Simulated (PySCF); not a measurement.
# Charge on either side of a bond

Species: C7H6FNSi.
Atom-mapped SMILES: `[N:1]#[C:2][SiH2:3]/[CH:4]=[C:5]1[CH:6]=[CH:7][C:8]/1=[CH:9]/[F:10]` (hydrogens: H11, H12 on Si3; H13 on C4; H14 on C6; H15 on C7; H16 on C9)

Structure used (GFN2-xTB), in Å, numbered top down from 1:
```xyz
16
C7H6FNSi angstrom
N      4.6247    0.8641    0.6153
C      3.6177    0.3254    0.5230
Si     1.9723   -0.5524    0.3614
C      0.7606    0.8648    0.0921
C     -0.5432    0.7312   -0.1169
C     -1.6814    1.6351   -0.3618
C     -2.5570    0.6102   -0.4653
C     -1.5172   -0.4002   -0.2238
C     -1.5169   -1.7182   -0.1388
F     -0.4008   -2.4324    0.1079
H      2.0884   -1.4260   -0.8057
H      1.7523   -1.2523    1.6268
H      1.1502    1.8766    0.1048
H     -1.7603    2.7031   -0.4286
H     -3.6107    0.5295   -0.6494
H     -2.3864   -2.3497   -0.2525
```

Atomic charges (e) from the PBE0/pcSseg-1 density (PySCF):

```
atom  Mulliken      IAO  Hirshfeld  ESP-fitted
  N1   -0.2106  -0.2032    -0.2073     -0.4151
  C2   -0.2039  -0.1546    -0.0335     +0.2325
 Si3   +0.7612  +0.7704    +0.3698     +0.2808
  C4   -0.3476  -0.4629    -0.1508     -0.4063
  C5   -0.0234  +0.0461    +0.0057     +0.2138
  C6   -0.0494  -0.1420    -0.0298     -0.2369
  C7   -0.0236  -0.1217    -0.0221     -0.1786
  C8   -0.2220  -0.0596    -0.0356     -0.0430
  C9   +0.3154  +0.1142    +0.0357     -0.0253
 F10   -0.2816  -0.2638    -0.0611     -0.1231
 H11   -0.0495  -0.0966    -0.0608     -0.0225
 H12   -0.0492  -0.0974    -0.0605     -0.0239
 H13   +0.1295  +0.1726    +0.0510     +0.1900
 H14   +0.0699  +0.1669    +0.0670     +0.1967
 H15   +0.0741  +0.1668    +0.0672     +0.1925
 H16   +0.1107  +0.1649    +0.0650     +0.1684
```

Problem. Cut each of the bonds C2–Si3, Si3–C4, C4–C5 and C9–C8 in turn and sum the charges on the side of the atom named first.

Solution. In e; the other side holds the opposite charge:

```csv
bond cut,piece,atoms,Mulliken,IAO,Hirshfeld,ESP-fitted
C2–Si3,CN,2,-0.414,-0.358,-0.241,-0.183
Si3–C4,CH2NSi,5,+0.248,+0.219,+0.008,+0.052
C4–C5,C2H3NSi,7,+0.030,-0.072,-0.092,-0.165
C9–C8,CHF,3,+0.145,+0.015,+0.040,+0.020
```

Extremes among these pieces. Mulliken: lowest CN at C2, highest CH2NSi at Si3; IAO: lowest CN at C2, highest CH2NSi at Si3; Hirshfeld: lowest CN at C2, highest CHF at C9; ESP-fitted: lowest CN at C2, highest CH2NSi at Si3.

Problem. Do the schemes agree better on the pieces than on the single atoms at the cuts?

Solution. The spread between schemes averages 0.199 e for the pieces and 0.395 e for the atoms named first; it is smaller for the piece at 4 of the 4 cuts. On average they agree better on the pieces.

One conformer (not necessarily the lowest) at the GFN2-xTB geometry, without solvent, vibrations or thermal averaging.

Timing: the PBE0/pcSseg-1 NMR shielding run behind this (16 atoms in its input) took 70 s (wall time) on one thread of Arm Neoverse N1, with a peak memory of 0.86 GiB. The host was shared with other jobs.
